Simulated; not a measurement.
Polarisabilities and homonuclear dispersion coefficients (atomic units). Code: a radial shooting solver on a logarithmic mesh with Libxc functionals. Model: scalar-relativistic Kohn-Sham, PBE, spin-polarised, spherical densities, finite nucleus; open shells are filled with parallel spins first (spin-orbit coupling, left out, can overturn this in heavy ions); Fermi nuclear charge, rms radius of each element as measured or else 0.836 A^(1/3) + 0.57 fm. Response by self-consistent Sternheimer equations with the Hartree and adiabatic LDA kernel, the relativistic mass of each level held fixed and spin-orbit coupling left out. For heavy and open-shell atoms this level of theory can miss by tens of per cent. "Uncoupled" leaves out the induced potential. Quadrupole and octupole values are given only where no p, d or f shell is open.

| species | configuration | alpha1 (bohr^3) | alpha1, uncoupled | alpha2 (bohr^5) | alpha3 (bohr^7) | C6 | C8 | recommended alpha1 |
|---|---|---|---|---|---|---|---|---|
| Cr2+ | [Ar] 3d4 | 4.709 | 5.724 | - | - | 14.06 | - | - |
| Po | [Hg] 6p4 | 49.41 | 77.22 | - | - | - | - | 44 +/- 4 |
| I+ | [Kr] 4d10 5s2 5p4 | 20.49 | 33.67 | - | - | 177.4 | - | - |
| Si+ | [Ne] 3s2 3p1 | 18.90 | 31.08 | - | - | 99.13 | - | - |
| Bi3+ | [Hg] | 9.518 | 18.09 | 26.27 | 170.6 | 58.23 | 915.0 | - |
| Ne | [Ne] | 3.110 | 3.542 | 10.00 | 69.13 | 7.502 | 117.7 | 2.6611 +/- 3e-05 |
| Hf+ | [Xe] 4f14 5d1 6s2 | 50.60 | 94.08 | - | - | 501.4 | - | - |

Recommended values: Schwerdtfeger and Nagle, table of static dipole polarisabilities (2023 update), measured or computed.

Cost: 7 timed runs behind this needed 0.55 to 5.5 s of wall time each (median 3.2 s), on one thread (processor not recorded).
